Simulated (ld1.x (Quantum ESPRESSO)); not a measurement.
Cutoff test, Ti, RRKJ

ld1.x (Quantum ESPRESSO) 7.5 input, shortened:

```
&input
   title='Ti', zed=22., rel=1, dft='PBE', iswitch=3,
   config='[Ar] 3d2 4s1 4p1'
 /
 &inputp
   pseudotype=2, tm=.false., lloc=0,
   nlcc=.false.
 /
3
3P  2  1   6.00   0.00  1.55  1.55  0.0
3D  3  2   2.00   0.00  2.05  2.05  0.0
3S  1  0   2.00   0.00  1.20  1.20  0.0
 &test
   configts(1)='3s2 3p6 3d2 4s1 4p1'
 /
```

Occupied shells without a wave of their own: 4p, 4s. They enter only through the test configuration that unscreens the potential.

The pseudo-atom Hamiltonian at the reference potential is diagonalised in spherical Bessel functions j_l(qr) that vanish at 20 bohr, with q² up to the cutoff. All-electron valence levels (Ry): 3p -2.9545, 4p -0.1525, 3d -0.4032, 3s -4.7018, 4s -0.3839.

How do the lowest levels (Ry) of each channel move with the cutoff, and are there ghosts?

```tsv
cutoff (Ry)	p #1	p #2	p #3	d #1	d #2	s #1	s #2	f #1	f #2	Σ f·Δε (mRy)
8	-1.7877	-0.0895	0.0386	0.0008	0.0745	-4.3671	-0.3582	0.0862	0.2018	8576.5
15	-2.6209	-0.1315	0.0261	-0.0365	0.0518	-4.4010	-0.3707	0.0862	0.2018	3380.3
25	-2.9112	-0.1495	0.0219	-0.2707	0.0295	-4.5331	-0.3770	0.0862	0.2018	881.4
40	-2.9537	-0.1534	0.0210	-0.4023	0.0263	-4.6767	-0.3896	0.0862	0.2018	59.5
60	-2.9544	-0.1536	0.0209	-0.4031	0.0263	-4.6897	-0.3917	0.0862	0.2018	25.4
90	-2.9545	-0.1536	0.0209	-0.4032	0.0263	-4.6980	-0.3920	0.0862	0.2018	8.2
120	-2.9545	-0.1536	0.0209	-0.4032	0.0263	-4.7013	-0.3923	0.0862	0.2018	1.1
180	-2.9545	-0.1536	0.0209	-0.4032	0.0263	-4.7017	-0.3924	0.0862	0.2018	0.2
400	-2.9545	-0.1537	0.0209	-0.4032	0.0263	-4.7018	-0.3924	0.0862	0.2018	0.0
```

Result: no extra level below or beside the all-electron valence levels (p, d, s, f tested); 10 mRy is reached at 90 Ry and 1 mRy at 140 Ry.

Its largest configuration-test error is +504 meV.

Timing: the calculation behind this needed 1.5 s of wall time on one thread (processor not recorded).
